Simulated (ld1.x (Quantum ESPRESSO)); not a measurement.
# Building the PAW potential for Rh (LDA (PZ), scalar-relativistic).

ld1.x (Quantum ESPRESSO) 7.5 input, shortened:

```
&input
   title='Rh', zed=45., rel=1, dft='PZ', iswitch=3,
   config='[Kr] 4d8 5s0.75 5p0.25'
 /
 &inputp
   pseudotype=3, lpaw=.true., tm=.true., lloc=-1, rcloc=1.40,
   nlcc=.true., new_core_ps=.true., rcore=1.15,
   which_augfun='GAUSS', rmatch_augfun=1.40
 /
6
4S  1  0   2.00   0.00  1.40  1.90  0.0
5S  2  0   0.75   0.00  1.40  1.90  0.0
4P  2  1   6.00   0.00  1.85  2.05  0.0
5P  3  1   0.25   0.00  1.85  2.05  0.0
4D  3  2   8.00   0.00  1.30  1.80  0.0
4D  3  2   0.00   0.25  1.30  1.80  0.0
 &test
   configts(1)='4s2 4p6 4d8 5s0.75 5p0.25'
 /
```

All-electron outer shells of the reference configuration (LDA (PZ), scalar-relativistic, ld1.x):

| shell | level (eV) | outermost node (bohr) | outermost maximum (bohr) |
| --- | --- | --- | --- |
| 3p | -483.01 | 0.15 | 0.34 |
| 3d | -301.45 | – | 0.29 |
| 4s | -83.02 | 0.47 | 0.88 |
| 4p | -51.00 | 0.47 | 0.94 |
| 4d | -6.60 | 0.46 | 1.15 |
| 5s | -4.92 | 1.19 | 2.60 |
| 5p | -1.26 | 1.35 | 3.74 |

Results:

```json
{
  "Configuration tests": "test run stopped at test 1 of 9 (negative rho)",
  "Lowest eigenvalue of the overlap operator": "-0.51 (p channel); it is negative, so in a basis up to 400 Ry S is not positive definite and the file is unfit for use"
}
```

The ghost test of this file was not conclusive. Its overlap operator is not positive definite in a basis up to 400 Ry (lowest eigenvalue p -0.51), so the file is unfit for use: the generalised eigenproblem breaks down once the basis is large enough, and its test numbers describe a broken file.

Generation and tests took about 1.4 s on one core of a shared server CPU.
